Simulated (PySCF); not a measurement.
## Distorted geometries of At(CH3)I2

At(CH3)I2 (singlet). PySCF 2.14.0, RKS BP86, At def2-SVP with ECP60, C def2-SVP, H def2-SVP, I def2-SVP with ECP28; non-relativistic Hamiltonian with scalar-relativistic core potentials where named; density fitting; no spin-orbit coupling. Relaxed geometry:

```xyz
7

At    0.1463    0.0000   -0.1515
C     2.4423    0.0000   -0.2807
H     2.6855    0.0000   -1.3564
H     2.7453    0.9269    0.2367
H     2.7453   -0.9269    0.2367
I     0.0866    3.0215   -0.1499
I     0.0866   -3.0215   -0.1499
```

Order these distorted geometries by energy above the relaxed one, lowest first.
A.
```xyz
7

At    0.1401    0.0412   -0.1748
C     2.4349   -0.0250   -0.2940
H     2.7199   -0.0105   -1.3036
H     2.7627    0.9209    0.2585
H     2.7320   -0.9405    0.2447
I     0.0600    3.0012   -0.1011
I     0.0884   -2.9873   -0.2448
```
B.
```xyz
7

At    0.2750   -0.1481   -0.1376
C     2.4403   -0.0581   -0.1181
H     2.7710    0.0304   -1.5708
H     2.7138    0.9551    0.2843
H     2.7792   -0.8076    0.2761
I    -0.0462    3.1443   -0.3377
I     0.0048   -3.1161   -0.0115
```
C.
```xyz
7

At   -0.0159    0.1624    0.0291
C     2.4347   -0.0191   -0.3137
H     2.6290    0.1368   -1.2979
H     2.7444    1.0365    0.1803
H     2.8733   -1.0316    0.1354
I     0.2707    2.7268   -0.1807
I     0.0019   -3.0119   -0.1677
```

A (0.10 eV), C (1.60 eV), B (2.49 eV).

Which forces (eV/Å) act in the one that lies 1.60 eV up?


```
At   0.95 -5.63 -0.14
C    0.25  0.51  5.33
H    0.21  0.01 -4.05
H   -0.54 -2.36 -0.34
H   -1.11  1.96 -0.67
I    0.32  5.06 -0.25
I   -0.08  0.45  0.12
```
Forces carry noise of the integration grid, about 0.01 to 0.03 eV/Å.

Time and hardware: 4 timed runs behind this (inputs of 7 atoms) needed 5.2 to 92 s of wall time each, on 2 threads of Arm Neoverse V2. The hosts were shared, so the times are rough.
